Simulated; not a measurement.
Question: Charge is removed step by step from the 6p level of neutral darmstadtium, starting from [Rn] 5f14 6d9 7s1. All-electron calculation, scalar-relativistic Kohn-Sham, r2SCAN, spin-unpolarised, spherical densities, finite nucleus; meta-GGA in the generalised Kohn-Sham scheme; Fermi nuclear charge, rms radius 6.05 fm (estimated from 0.836 A^(1/3) + 0.57 fm). Program: a radial shooting solver on a logarithmic mesh with Libxc functionals. At the starting occupation the eigenvalue is -53.936 eV. Estimate the energy to remove one whole electron from this level, the eigenvalue at the end, and how far E(n) bends from a straight line.

Answer: Delta-SCF 59.639 eV; final eigenvalue -65.861 eV; the deviation from the straight line is -1.492 eV at 0.5 electron removed, the largest on the grid computed. Slater's transition state (half an electron removed) gives 59.666 eV. Integrating minus the eigenvalue over the occupation (Janak's theorem) gives 59.743 eV. In this scalar-relativistic scheme the density is built from large components alone, so the theorem holds only approximately. The mean slope of the eigenvalue, de/dn, is 11.9 eV per electron.

Timing: 9 timed runs behind this took 0.16 to 0.17 s of wall time each (median 0.16 s), on one thread (processor not recorded).
